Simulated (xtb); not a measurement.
ClK (SMILES [Cl][K]), singlet, geometry from GFN2-xTB (such geometries of metal compounds can be far from the true shape).

The xtb input:
```
$ xtb mol.xyz --gfn 1 --vomega --json

# file mol.xyz
2

K     -0.00000000    -0.00000000    -1.21784993
Cl     0.00000000     0.00000000     1.36112639
```

Task: What is the computed vertical ionisation energy (with the method's empirical shift) (xtb with GFN1-xTB)?

Result: 9.37 eV

Task: What vertical electron affinity (with the method's empirical shift) does GFN1-xTB give?

Result: -0.51 eV
